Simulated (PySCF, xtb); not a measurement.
B(Me)2(OH)(NH3) (C2H10BNO), SMILES CB(C)O.N (of its parts, which are bonded in the computed structure), neutral, multiplicity 1.

Coordinates come from a PBE0-D3(BJ)/def2-SVP optimisation. The structure was generated by enumeration; whether it is a known compound was not checked. One conformer was computed; it need not be the lowest.

The numbers are results of IEF-PCM-B3LYP/def2-SVP (PySCF), not measurements.

The values are the electrostatic part of the solvation free energy, E(continuum) − E(gas) at the gas-phase geometry, in a cavity of scaled van der Waals radii (PySCF's table); cavitation and dispersion terms are not included. In vacuum the orbital gap is 7.03 eV. The dipole moment in vacuum is 4.64 D.

| solvent | ε | ΔG(elec) (kcal/mol) | dipole (D) | gap (eV) |
|---|---|---|---|---|
| water | 78.36 | -11.8 | 5.82 | 7.97 |
| methanol | 32.61 | -11.5 | 5.78 | 7.95 |
| chloroform | 4.71 | -8.4 | 5.45 | 7.75 |

For comparison, GFN2-xTB/ALPB(water) (xtb, at the GFN2-xTB geometry, all terms of that model) gives -10.8 kcal/mol.
